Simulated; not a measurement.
Gas-phase electronic energies from the program, PBE0-D4/def2-TZVP geometries. CCSD(T)/CBS is the MP2 limit (def2-TZVPP, def2-QZVPP) plus CCSD(T) − MP2 in def2-TZVPP, frozen cores. This one scheme is used for every species. DFT in def2-TZVPP. Scalar relativity is left out up to krypton. One conformer a species, not always the lowest.

Consider the ligand exchange at a Zn–S bond: `[NH2][Zn][SH]` + silanol → `[NH2][Zn][O][SiH3]` + H₂S.

`[NH2][Zn][SH]`:

Cartesian coordinates in Å:
```
N 0.354 0.699 -1.306
Zn 0.200 0.016 0.367
S 0.180 -0.698 2.402
H 0.556 0.060 -2.061
H -0.354 1.349 -1.618
H -0.935 -1.426 2.216
```

`O[SiH3]`:

```xyz
6

O     0.897   -0.777    0.484
Si   -0.368    0.137   -0.044
H     1.768   -0.575    0.141
H    -0.187    1.575    0.296
H    -1.567   -0.395    0.643
H    -0.543    0.034   -1.519
```

`[NH2][Zn][O][SiH3]`:

Cartesian coordinates in Å:
```
N 1.606 -1.828 1.556
Zn 0.419 -0.885 0.572
O -0.858 -0.131 -0.381
Si -1.260 1.240 -1.146
H 2.501 -1.995 1.115
H 1.784 -1.470 2.484
H -1.086 2.436 -0.270
H -0.422 1.457 -2.362
H -2.685 1.176 -1.568
```

H₂S:

Cartesian coordinates in Å:
```
S 0.372 0.446 0.215
H 0.187 -0.843 0.535
H -0.559 0.396 -0.750
```

```
       level  ΔE (eV)
        BLYP     0.34
MP2/def2-SVP     0.09
```

(1) What does CCSD(T)/CBS give? (Best estimate.)

Largest T1 diagnostic among the species: 0.015.

Results:

(1) The calculation gave: +0.34 eV. The listed levels differ from it by 0.00, -0.25 eV.

In def2-TZVPP, CCSD(T) changes the Hartree–Fock value by −0.05 eV (the triples alone add +0.00 eV) and MP2 by −0.03 eV. Leaving LDA and LC-ωPBE aside and taking each functional with its dispersion term where it has one, the values, not all of them listed here, spread over 0.13 eV, from CAM-B3LYP-D4 to HSE06-D4. At CCSD(T), def2-SVP lies −0.27 eV from the extrapolated value and def2-TZVPP −0.06 eV.

Wall times of runs on species here (3 to 9 atoms): CCSD(T)/def2-SVP single point (2 runs), 0.15 to 0.4 s each on 2 threads; B3LYP-D4/def2-TZVPP single point (4 runs), 0.25 to 5.5 s each on 2 to 4 threads; MP2/def2-QZVPP single point, 4.3 s on 2 threads; PBE0-D4/def2-TZVP vibrational analysis (4 runs), 2.9 s to 1.9 min each on 2 to 4 threads. They ran on Arm Neoverse V1 or Arm Neoverse V2 (where recorded). Some hosts were shared, and the program was a development build.
